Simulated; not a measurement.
Reaction (redistribution): `C[S][Al]([F])[F]` + `[CH3][AlH][Cl]` → `[F][AlH][F]` + `C[S][Al]([CH3])[Cl]`

Computed with an electronic-structure code on PBE0-D4/def2-TZVP structures; ΔE is electronic, products minus reactants. CCSD(T)/CBS is the MP2 limit (def2-TZVPP, def2-QZVPP) plus CCSD(T) − MP2 in def2-TZVPP, frozen cores. This one scheme is used for every species. DFT in def2-TZVPP. B3LYP here is the variant with VWN-RPA as its local correlation; programs differ in this. Each species was taken in one conformer, which may not be the lowest.

| level | ΔE (kJ/mol) |
| --- | --- |
| B3LYP | -12.0 |
| r2SCAN0 | -12.6 |
| CCSD/def2-SVP | -12.5 |
| MP2/def2-TZVPP | -18.3 |

Question: What does CCSD(T)/CBS give? (An estimate is asked.)

Answer: The calculation gave: -15.8 kJ/mol. The listed levels differ from it by 3.8, 3.2, 3.3, -2.5 kJ/mol.

Largest T1 diagnostic among the species: 0.013.

In def2-TZVPP, CCSD(T) changes the Hartree–Fock value by −7.1 kJ/mol (the triples alone add −1.7 kJ/mol) and MP2 changes it by −9.8 kJ/mol. Leaving LDA and LC-ωPBE aside and taking each functional with its dispersion term where it has one, the values, not all of them listed here, spread over 3.6 kJ/mol, from BLYP-D4 to B97M-V. LDA lies −3.2 kJ/mol from PBE without D4.

CCSD(T)/CBS has its own doubt, a few kJ/mol and more with outer-core shells, so smaller differences from it don't rank the levels.

Wall-clock times of runs on species here (4 to 11 atoms): BLYP-D4/def2-TZVPP single point (4 runs), 1.6 to 4.7 s each on 2 to 4 threads; LC-wPBE/def2-TZVPP single point, 4.8 s on 2 threads; MP2/def2-QZVPP single point (3 runs), 11 to 42 s each on 2 to 4 threads; PBE0-D4/def2-TZVP vibrational analysis (4 runs), 21 s to 4.4 min each on 2 to 4 threads. The processor wasn't recorded. The program was a development build.
